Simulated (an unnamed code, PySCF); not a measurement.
This PySCF input computes a SVWN5/def2-TZVPD energy:

```python
from pyscf import gto, scf, dft

mol = gto.M(
    atom='''
    F    -0.36358281   -1.27304471    1.29021730
    H    -0.45913799   -2.18809968    1.45584690
    C     0.83305584    1.17748341   -0.69623475
    O    -0.36305827    0.27079129   -0.74542317
    H     0.79829879    1.75265651   -1.61475862
    H     1.68759742    0.51057827   -0.67713904
    H     0.76397483    1.79517634    0.19388641
    H    -1.20857141    0.74438533   -0.83829743
    H    -0.40378527   -0.38852515    0.00930006
    ''',
    basis='def2-tzvpd',
    charge=1,
    spin=0,
    verbose=4,
)

mf = dft.RKS(mol, xc='svwn').density_fit(auxbasis='def2-universal-jkfit')
mf.grids.level = 3
mf.conv_tol = 1e-9
mf.max_cycle = 100
mf.max_memory = 1500
mf.kernel()
if not mf.converged:
    mf = mf.newton()
    mf.kernel(mf.make_rdm1())
mf.analyze()
```

**Question.** Write an input for the same energy in the unnamed code and say what it gives.

**Answer.** 
Unnamed-code input:
```yaml
crystal:
  periodic: [false, false, false]
  atoms:
    - {symbol: F, position_ang: [-0.36358281, -1.27304471, 1.29021730]}
    - {symbol: H, position_ang: [-0.45913799, -2.18809968, 1.45584690]}
    - {symbol: C, position_ang: [0.83305584, 1.17748341, -0.69623475]}
    - {symbol: O, position_ang: [-0.36305827, 0.27079129, -0.74542317]}
    - {symbol: H, position_ang: [0.79829879, 1.75265651, -1.61475862]}
    - {symbol: H, position_ang: [1.68759742, 0.51057827, -0.67713904]}
    - {symbol: H, position_ang: [0.76397483, 1.79517634, 0.19388641]}
    - {symbol: H, position_ang: [-1.20857141, 0.74438533, -0.83829743]}
    - {symbol: H, position_ang: [-0.40378527, -0.38852515, 0.00930006]}
basis:
  gaussian:
    orbitals: def2-TZVPD
hamiltonian:
  xc: {name: SVWN5}
total_charge: 1
output: {forces: true}
```
It gives -215.00301 Eh, and PySCF -215.00311 Eh, a difference of 0.10 mEh, from the treatment of integrals and grids.

It need not be the lowest isomer of its formula.
